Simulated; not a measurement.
```yaml
crystal:
  periodic: [false, false, false]
  atoms:
    - {symbol: Ge, position_ang: [-2.374020, -1.885185, -0.682876]}
    - {symbol: Ge, position_ang: [-0.142304, 1.021381, 0.567946]}
    - {symbol: Ge, position_ang: [-0.500292, 0.216439, 3.641300]}
    - {symbol: Ge, position_ang: [0.564868, 1.707422, -1.760684]}
    - {symbol: Ge, position_ang: [-1.805063, -1.414970, 1.862702]}
    - {symbol: Ge, position_ang: [1.847768, -2.169786, -0.302711]}
    - {symbol: Ge, position_ang: [1.035582, -0.434951, -3.038819]}
    - {symbol: S, position_ang: [2.636025, -0.223553, -1.272736]}
    - {symbol: S, position_ang: [-0.394485, 2.187731, 2.475365]}
    - {symbol: S, position_ang: [1.102849, 3.686140, -1.788305]}
    - {symbol: S, position_ang: [-2.385620, 0.329704, 0.303777]}
    - {symbol: S, position_ang: [-0.192609, -2.039384, -1.623108]}
    - {symbol: S, position_ang: [0.607323, -0.980987, 1.618159]}
basis:
  gaussian: {orbitals: def2-TZVP, initial_orbitals: start.molden}
hamiltonian: {xc: pbe0, dispersion: d4}
scf: {omitted_lower_state_checks: [starts]}
output: {orbitals: {seedname: orbitals}}
```

The file start.molden holds the orbitals of an earlier run on this structure, at another level or in another basis.

```sh
$ dft run in.yaml --threads 4 --pin off --events-out ev --progress --plain --max-ram 6963MiB
```

Task: Does this run fit into the memory that it is given?

Result: No. It has 558 basis functions, and the program plans for 10 GiB where 7 GiB are given.

Cost: the PBE0-D4/def2-TZVP single point behind this (13 atoms in its input) lasted 37 s of wall time on 4 threads of Arm Neoverse N1. The host was shared with other jobs. The program was a development build.
